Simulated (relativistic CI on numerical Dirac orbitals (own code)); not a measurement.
Radial Dirac CI calculation of Os.

Command:

```sh
python run_levels.py task.json out
```

Input:

```
atom Os  Z=76  charge=0  electrons=76
nucleus A=192  rms_radius_fm=5.4126
hamiltonian dirac-coulomb  breit=on  qed=on  c_scale=1
orbitals kli  potential=per-configuration
slater_scale 1
correlation none
mixing on
grid step=0.0125 r_max=389.1
scf mixing=0.4 start=green max_iterations=150 tolerance=2e-08 node_fill=0.05
configurations
  [Xe] 4f14 5d6 6s2
  [Xe] 4f14 5d7 6s
  [Xe] 4f14 5d8
end
```

Output:

```
SCF 1: [Xe] 4f14 5d6 6s2
 iter      energy (Ha)   residual   last orbital (Ha)
    1    -17254.013212   2.47e+00     -0.53125
    2    -17270.133022   5.69e-01     -0.28316
    3    -17270.749214   3.08e-01     -0.33394
    4    -17270.987793   3.30e-02     -0.40560
    5    -17270.988494   4.17e-02     -0.40439
    6    -17270.988199   4.08e-03     -0.40410
    7    -17270.988076   3.22e-03     -0.40422
    8    -17270.987768   9.23e-04     -0.40538
    9    -17270.987687   3.10e-04     -0.40550
   10    -17270.987643   4.39e-05     -0.40558
   11    -17270.987643   4.90e-05     -0.40558
   12    -17270.987638   9.80e-06     -0.40557
   13    -17270.987639   3.58e-06     -0.40557
   14    -17270.987639   2.13e-06     -0.40557
   15    -17270.987639   6.01e-06     -0.40556
   16    -17270.987639   9.27e-06     -0.40557
   17    -17270.987641   6.14e-05     -0.40555
   18    -17270.987639   1.77e-05     -0.40556
   19    -17270.987638   3.19e-06     -0.40557
   20    -17270.987639   3.39e-07     -0.40557
   21    -17270.987639   1.97e-07     -0.40557
   22    -17270.987639   1.80e-08     -0.40557
SCF 2: [Xe] 4f14 5d7 6s
 iter      energy (Ha)   residual   last orbital (Ha)
    1    -17252.822767   2.58e+00     -0.53125
    2    -17270.137600   5.64e-01     -0.26756
    3    -17270.750789   3.09e-01     -0.30798
    4    -17270.981938   4.05e-02     -0.34605
    5    -17270.983166   5.38e-03     -0.34951
    6    -17270.983913   1.25e-03     -0.34999
      ... 7 steps not shown
SCF 3: [Xe] 4f14 5d8
 iter      energy (Ha)   residual   last orbital (Ha)
    1    -17251.475513   2.64e+00     -1.06634
    2    -17270.101874   5.62e-01     -0.20700
    3    -17270.700980   3.05e-01     -0.22714
    4    -17270.925495   1.71e-02     -0.25005
    5    -17270.923911   1.22e-02     -0.24142
    6    -17270.926986   1.88e-02     -0.24953
    7    -17270.925828   2.19e-03     -0.24505
    8    -17270.925532   6.40e-04     -0.24424
    9    -17270.925585   1.85e-04     -0.24437
   10    -17270.925605   9.70e-07     -0.24443
   11    -17270.925605   5.46e-07     -0.24443
   12    -17270.925605   1.09e-08     -0.24443
orbital energies (Ha): 4f5/2 -2.1845  4f7/2 -2.0820  5s -3.5199  5p1/2 -2.3599  5p3/2 -1.9166  5d3/2 -0.4327  5d5/2 -0.3951  6s -0.4056
configuration averages (Ha): Dirac-Coulomb, Breit, QED
  5d6 6s2                     -17270.987639   18.874844   12.862514
  5d7 6s                      -17270.983906   18.874158   12.861624
  5d8                         -17270.925605   18.873530   12.860839
levels: no., configuration, term, J, E (cm-1), weight
   1 5d6 6s2                5D   4                0.0  0.85
   2 5d6 6s2                5D   2             2284.2  0.42
   3 5d7 6s                 5F   5             2364.5  0.94
   4 5d6 6s2                5D   3             3744.1  0.93
   5 5d6 6s2                5D   1             5058.2  0.74
   6 5d6 6s2                5D   0             5543.9  0.76
   7 5d7 6s                 5F   4             5910.0  0.94
   8 5d7 6s                 5F   3             8319.9  0.94
   9 5d6 6s2                5D   2             8901.7  0.48
  10 5d7 6s                 5F   2             9960.8  0.79
  11 5d7 6s                 5F   1            10502.3  0.85
  12 5d6 6s2                3F   4            11232.6  0.30
  13 5d6 6s2                3F   2            13300.3  0.40
  14 5d6 6s2                3F   3            13904.2  0.45
lowest total energy -17239.371493 Ha
end: converged
```

Against the reference input this run has: end of the grid at 389.1 bohr. The reference run ends at -17239.371493 Ha with Breit and QED terms. The change (end of the grid at 389.1 bohr) leaves the energy and the levels as they were.

With so few configurations and no correlation, terms lie too far apart (by 10 to 50 % or more near neutrality), their order can be wrong, and levels of other configurations are missing. Terms and fine structure of an open d or f shell near neutrality can be off by tens of per cent either way.
